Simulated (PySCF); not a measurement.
## Po²⁺ (polonium, charge +2) across methods

[Xe] 4f14 5d10 6s1 6p3, 6s spin antiparallel (an excited configuration). Calculation: PySCF 2.14, in x2c-TZVPPall (11s7p6d3f, 83 functions); scalar relativity by spin-free X2C-1e.

```tsv
method	E (hartree)	mean ε 5d β (eV)	mean ε 6s β (eV)	mean ε 6p α (eV)	Σ⟨r²⟩ (bohr²)	⟨S²⟩
r2SCANh	-22196.23	-54.762	-34.790	-23.443	54.22	3.001
PBE0	-22196.11	-55.606	-35.272	-23.695	54.31	3.001
revPBE	-22197.02	-52.798	-34.028	-22.744	54.19	3.001
UHF	-22190.07016	-62.725	-37.337	-25.545	55.28	3.001
PBE	-22196.45	-52.818	-34.166	-22.774	54.21	3.000
r2SCAN	-22196.34	-53.761	-34.338	-23.109	54.17	3.001
LDA	-22183.24	-52.965	-34.655	-22.914	54.08	3.000
wB97M-V	-22195.02	-58.158	-37.605	-25.704	54.37	3.001
```

Spin-orbit coupling, which splits the p, d and f shells strongly at this Z, is absent. Spin-orbit coupling is strong in this species (close to jj coupling), so the high-spin LS determinant is a model state, not a physical level. With the s spin flipped the determinant is a mixture of two multiplicities, not a spectroscopic state.
